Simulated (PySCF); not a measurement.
# Calibrating a computed proton affinity (−ΔH)

Level of theory: ωB97X-D3(BJ)/def2-TZVP single points in PySCF, grid level 2; every species was optimised with PBE0-D3(BJ)/def2-SVP. ωB97X-D3(BJ) is ωB97X-V with D3(BJ) in place of VV10. Thermal corrections: GFN2-xTB frequencies, unscaled, ideal gas at 298.15 K and 1 bar, quasi-RRHO entropy. These were taken at the GFN2-xTB minima.

```json
{"molecule": "dimethyl carbonate, `COC(=O)OC` (C3H6O3)", "computed / kJ/mol": "820", "measured / kJ/mol": "830"}
{"molecule": "1-phenylaziridine, `c1ccc(N2CC2)cc1` (C8H9N)", "computed / kJ/mol": "891", "measured / kJ/mol": "926"}
{"molecule": "`COP(=O)(OC)OC` (C3H9O4P)", "computed / kJ/mol": "909", "measured / kJ/mol": "891"}
{"molecule": "`Nc1ccc(C=O)cc1` (C7H7NO)", "computed / kJ/mol": "923", "measured / kJ/mol": "910"}
{"molecule": "3-(methylthio)aniline, `CSc1cccc(N)c1` (C7H9NS)", "computed / kJ/mol": "938", "measured / kJ/mol": "?"}
{"molecule": "2-methoxypyridine, `COc1ccccn1` (C6H7NO)", "computed / kJ/mol": "940", "measured / kJ/mol": "935"}
{"molecule": "`CP(C)(C)=O` (C3H9OP)", "computed / kJ/mol": "942", "measured / kJ/mol": "910"}
```

Fit a straight line to the complete rows and predict the measured value of 3-(methylthio)aniline, `CSc1cccc(N)c1` (C7H9NS).

measured = 260.3 + 0.7078·computed (6 points, rms 18 kJ/mol, correlation 0.856). At 938 this gives 924 kJ/mol; the measured value is 902 kJ/mol, so the fit is off by 22. One far point carries much of this line.

Measured values: NIST Chemistry WebBook, evaluated or the median of agreeing entries.

1-phenylaziridine, 3-(methylthio)aniline, trimethylphosphine oxide: the gap is larger than usual, and may come from another state, site, conformer or species, from the functional or basis, or from an outlying measurement.

(3-(methylthio)aniline) Hardware: 1 thread of Arm Neoverse V2, shared with other jobs. Command: `OMP_NUM_THREADS=1 python redox_run.py task.json out`. Structures, frequencies and single points: 20 min.
